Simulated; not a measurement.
Question: Predict a relaxed structure of Nb(NMe)(NMe2)3 (C₇H₂₁N₄Nb), charge 0, singlet, at PBE-D4/def2-SVP.

Answer: 
```xyz
33

Nb    0.1642   -0.1863    0.1173
N     1.2273   -1.3891    0.8745
C     2.0789   -2.3522    1.4803
H     2.3280   -3.1852    0.7807
H     3.0459   -1.9029    1.8098
H     1.6096   -2.8131    2.3819
N    -1.5478   -0.1336    1.1884
C    -1.9859   -1.0448    2.2252
C    -2.4557    0.9800    1.0007
H    -2.0961   -0.5314    3.2131
H    -1.2590   -1.8704    2.3491
H    -2.9804   -1.4974    1.9868
H    -2.0819    1.6842    0.2246
H    -3.4735    0.6484    0.6766
H    -2.5881    1.5797    1.9356
N    -0.1704   -0.7862   -1.7824
C     0.4944   -1.8399   -2.5205
C    -1.2567   -0.1807   -2.5261
H    -0.2123   -2.6579   -2.8087
H     1.3048   -2.2875   -1.9135
H     0.9479   -1.4594   -3.4694
H    -1.7747    0.6009   -1.9271
H    -0.9052    0.3101   -3.4676
H    -2.0376   -0.9270   -2.8167
N     1.1257    1.5895    0.1728
C     2.3325    1.9338    0.8954
C     0.6436    2.6722   -0.6609
H     3.1644    2.2226    0.2052
H     2.6775    1.0771    1.5056
H     2.1714    2.8009    1.5831
H    -0.2629    2.3736   -1.2328
H     0.3692    3.5778   -0.0647
H     1.4032    2.9943   -1.4162
```
Point group C3 (tolerance 0.1 Å). The metal has 4 neighbours: N 1.77 Å, N 2.02 Å, N 2.02 Å, N 2.02 Å. This is one stationary point.

In the def2 sets Nb takes a core potential; there is no spin–orbit coupling.

Time and hardware: the PBE-D4/def2-SVP relaxation behind this (33 atoms in its input) took 36 s on one NVIDIA H100 GPU, with 2 threads of AMD EPYC 7R13. The command was `dft run in.yaml --threads 2 --pin off --events-out ev --progress --plain --max-ram 22528MiB --backend cuda --devices 0, --max-vram 18GiB`. The host and GPU were shared with other jobs. The program was a development build.
